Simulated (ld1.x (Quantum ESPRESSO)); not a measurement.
# Configuration tests for Fr (PAW)

| Property | Result |
| --- | --- |
| Element | Fr |
| Generator | ld1.x (Quantum ESPRESSO) 7.5 |
| Type | PAW |
| Functional | PBE |
| Relativity | scalar-relativistic |
| Frozen core | [Xe] 4f14 5d10 |
| Valence charge | 9 |
| Reference configuration | 6s2 6p6 7s1 7p0 |
| Partial waves | 6s (bound): rcut 2.70, rcutus 3.35 bohr; 7s (bound): rcut 2.70, rcutus 3.35 bohr; 6p (bound): rcut 3.30, rcutus 3.50 bohr; 7p (bound, empty): rcut 3.30, rcutus 3.50 bohr; 6d channel at 0.05 Ry: rcut 2.65, rcutus 3.55 bohr |
| Local potential | all-electron potential smoothed inside 3.05 bohr (lloc = -1) |
| Core correction | Bessel-smoothed model core, default radius (core density twice the valence density) |
| Augmentation charge | PSQ, inside the norm-conserving radii |

Energies are relative to the spin-unpolarised reference configuration 6s2 6p6 7s1 7p0; without spin polarisation the order of configurations can differ from experiment. Not all tests gave a result: test run stopped at test 4 of 5 (negative rho). The frozen-core shift is the all-electron ΔE with the core orbitals held at their reference shape minus the fully relaxed ΔE.

Its overlap operator is not positive definite in a basis up to 400 Ry (lowest eigenvalue p -0.17), so the file is unfit for use: the generalised eigenproblem breaks down once the basis is large enough, and its test numbers describe a broken file.

```csv
valence configuration,charge,ΔE all-electron (eV),error AE − PS (meV),frozen-core shift (meV)
6s2 6p6 7s0 7p0,+1,4.036,0.0,+0.2
6s2 6p6 7s0.5 7p0,+0.5,1.534,0.0,0.0
6s2 6p6 7s0 7p1,0,1.607,+0.5,-0.2
```

A variational frozen-core shift is positive and of second order in the change. This column holds negative values, so the frozen-core run of ld1.x carries numerical noise or an error of first order here, and the column gives no more than the rough size of the effect.

The ghost test of this file was not conclusive.

Timing: the run behind this took 2 s (wall time) on one thread (processor not recorded).
